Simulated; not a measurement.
Basis sets compared for C₇H₅⁺. Charge 1, multiplicity 1. Geometry r2SCAN-D4/def2-SVP. The program on 4 threads of Arm Neoverse V2 on a shared host; times are rough, and most runs start from earlier orbitals.

```csv
atom,x (Å),y (Å),z (Å)
C1,0.5239,0.4430,0.9969
C2,0.8013,1.7773,0.6467
C3,-0.3618,1.0209,-0.8434
C4,-0.8802,-2.7029,-0.5010
C5,-0.1150,-0.2188,-0.1270
C6,0.4896,2.0535,-0.7414
C7,-0.5254,-1.4725,-0.3155
H8,-0.3013,-3.3716,-1.1543
H9,0.7090,2.9311,-1.3503
H10,0.4516,0.0767,2.0258
H11,-1.7752,-3.1131,-0.0111
H12,0.9835,2.5764,1.3748
```

The restricted singlet is unstable towards broken spin symmetry in Hartree–Fock (as tested in another run); at PBE-D4/def2-SVP, PBE-D4/def2-TZVP, PBE0-D4/def2-SVP, PBE0-D4/def2-TZVP this wasn't settled. Another isomer (singlet) lies 2.59 eV lower at PBE0-D4/def2-TZVP; other spin states weren't run for this one.

```
           level  functions  energy (Eh)  HOMO (eV)  LUMO (eV)  wall time
 PBE-D4/def2-SVP        123    -268.7368     -11.69      -9.80     0.85 s
PBE0-D4/def2-SVP        123    -268.7451     -12.78      -8.84        1 s
```

(1) Estimate the rows for PBE-D4/def2-TZVP (with forces), PBE0-D4/def2-TZVP.

Answers

(1) 
```
                         level  functions  energy (Eh)  HOMO (eV)  LUMO (eV)  wall time
PBE-D4/def2-TZVP (with forces)        247    -269.0258     -11.65      -9.73      2.1 s
             PBE0-D4/def2-TZVP        247    -269.0330     -12.70      -8.74      2.4 s
```
